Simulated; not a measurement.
Consider the ligand exchange at a Ga–N bond: `[NH2][GaH][CH2]S` + H–F → `[F][GaH][CH2]S` + NH₃.

Computed with an electronic-structure code on PBE0-D4/def2-TZVP structures; ΔE is electronic, products minus reactants. CCSD(T)/CBS adds triple-zeta CCSD(T) − MP2 to the extrapolated MP2 energy (def2 sets, frozen cores). This one scheme is used for every species. DFT in def2-TZVPP. For Ga outer-core shells are correlated without core-valence functions, which leaves a few kJ/mol of doubt a bond. Scalar relativity is left out up to krypton. One conformer a species, not always the lowest. Close contacts that the SMILES don't draw, and that count in the energies: S···Ga 2.77 Å in `[F][GaH][CH2]S`.

```
      level  ΔE (kJ/mol)
LDA (SPW92)        -48.5
     PBE-D4        -56.5
 r2SCANh-D4        -59.6
    ωB97M-V        -56.7
     B2PLYP        -58.2
     revPBE        -62.4
      BHLYP        -60.9
HF/def2-SVP        -67.4
```

**Question.** What does CCSD(T)/CBS give? (An estimate is asked.)

**Answer.** Computed: -44.9 kJ/mol. The listed levels differ from it by -3.6, -11.6, -14.7, -11.8, -13.3, -17.5, -16.0, -22.5 kJ/mol.

Largest T1 diagnostic among the species: 0.013.

From BLYP to BHLYP (50 % exact exchange), in def2-TZVPP and without D4, ΔE moves by +5.6 kJ/mol. Leaving LDA and LC-ωPBE aside and taking each functional with its dispersion term where it has one, the values, not all of them listed here, spread over 16.2 kJ/mol, from B97M-V to PBE-QIDH. LDA lies +11.2 kJ/mol from PBE without D4. In def2-TZVPP, CCSD(T) changes the Hartree–Fock value by +13.3 kJ/mol (the triples alone add +0.6 kJ/mol) and MP2 changes it by +15.9 kJ/mol.

CCSD(T)/CBS has its own doubt, a few kJ/mol and more with outer-core shells, so smaller differences from it don't rank the levels.

Wall times of runs on species here (2 to 10 atoms): PBE0-D4/def2-TZVPP single point (4 runs), 0.15 to 3.1 s each; LC-wPBE/def2-TZVPP single point (3 runs), 0.75 to 2.5 s each; r2SCANh-D4/def2-TZVPP single point (4 runs), 0.45 to 6 s each; B97M-V/def2-TZVPP single point (4 runs), 0.45 to 9 s each; PBE0-D4/def2-TZVP relaxation (4 runs), 0.76 to 67 s each; PBE0-D4/def2-TZVP vibrational analysis (4 runs), 1.2 s to 2.1 min each. They ran on 2 to 4 threads of various AMD EPYC and Arm Neoverse processors (where recorded). Some hosts were shared, and the program was a development build.
